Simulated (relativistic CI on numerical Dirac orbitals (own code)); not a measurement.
**One change at a time: Ac V**

Base calculation: Dirac-Coulomb-Breit CI, orbitals from a KLI potential per configuration, model QED, valence Slater integrals scaled by 0.85, P86 correlation energy added to each configuration.

CI space (outside the closed core [Xe] 4f14 5d10): 6s2 6p5, 6s2 6p4 6d, 6s 6p6, 6s2 6p4 5f, 6s2 6p4 6f, 6s2 6p4 7s, 6s 6p5 6d, 6s2 6p4 7p, 6s2 6p3 5f 6d, 6s2 6p4 7d, 6s 6p5 6f, 6s2 6p4 8s, 6s2 6p4 8p, 6s 6p5 5f, 6s2 6p4 5g, 6s2 6p4 7f, 6s2 6p4 8d, 6s2 6p4 9s, 6s2 6p4 9p, 6s2 6p3 5f 7s, 6s2 6p3 6d 6f, 6p6 7s, 6s 6p4 5f2, 6s2 6p3 5f 5g, 6s 6p5 7s, 6s 6p4 6d 7s, 6s2 6p3 6d2, 6s2 6p2 6d3, 6s2 6p2 5f 6d2, 6s2 6p2 6d2 6f, 6s2 6p2 6d2 7s, 6s 6p3 6d3, 6p5 5f2, 6p4 5f2 6d, 6p4 5f3, 6p4 5f2 6f, 6p4 5f2 7s. Double excitations out of closed p, d and f shells are left out; levels of such configurations are missing from the list, as are those of other unlisted configurations, and high levels can miss mixing partners. These lack a partner that the ground configuration has and come out too high: 6s2 6p4 7p, 6s2 6p4 7d, 6s 6p5 6f, 6s2 6p4 8s, 6s2 6p4 8p.

The lowest level and the first level of each name with at least 55 % of one term (blank where a level has no safe partner in the second run):

```
              Level  Base (cm⁻¹)  Shift (cm⁻¹)
    6s2 6p5 2P°_3/2          0.0           0.0
    6s2 6p5 2P°_1/2      58822.3        -620.3
 6s2 6p4 5f 4F°_7/2     151321.1        -772.0
 6s2 6p4 5f 4F°_9/2     153837.0        -546.5
6s2 6p4 5f 4G°_11/2     157896.7        +552.0
 6s2 6p4 5f 4D°_1/2     158344.3       +1147.3
  6s2 6p4 6d 4F_9/2     163737.1        -833.6
  6s2 6p4 6d 2F_7/2     164684.7        -172.3
 6s2 6p4 5f 4F°_3/2     203601.9       -1208.1
  6s2 6p4 6d 4D_1/2     210482.3              
 6s2 6p4 5f 2H°_9/2     216100.6        +790.5
 6s2 6p4 5f 2D°_5/2     217504.6        +561.3
6s2 6p4 5f 2H°_11/2     218760.3        +867.3
 6s2 6p4 5f 2P°_1/2     219015.7       +1550.0
  6s2 6p4 6d 2G_7/2     224063.3        -517.1
  6s2 6p4 6d 2F_5/2     227055.1        -691.7
  6s2 6p4 6d 2G_9/2     228025.6        -685.0
 6s2 6p4 7p 2P°_1/2     243793.7       +2125.1
```

At this charge configurations can still be misplaced by up to about 7 % of their energy. Levels and lines within the n = 5 or 6 shells can be off by up to 10 % or somewhat more, and those that change n by about 2 %, since core polarisation is missing. Levels that differ in their count of f electrons can be misplaced by several ten thousand cm⁻¹, since the correlation energy of f electrons is missing or only estimated; rates across such gaps can be off by orders of magnitude.

**Question.** One thing was changed in a second run, which moved the levels as shown. Which?
A. configuration mixing switched off
B. Breit term removed
C. Slater integrals left unscaled
D. QED terms removed
E. no correlation estimate

**Answer.** C. Slater integrals left unscaled. Scaling acts on the splittings between terms and on the mixing, and leaves the fine structure of pure LS terms nearly alone; in jj coupling it moves the levels of one term differently.

LS names give the leading component of a level, which can be under half, so a name can repeat, a term be missing and a line seem to break the LS rules.

Timing: of two timed runs behind this, the shorter took 17 s of wall time and the longer 18 s, on one thread of Intel Xeon Platinum 8375C (Ice Lake). The hosts were shared, so the times are rough.
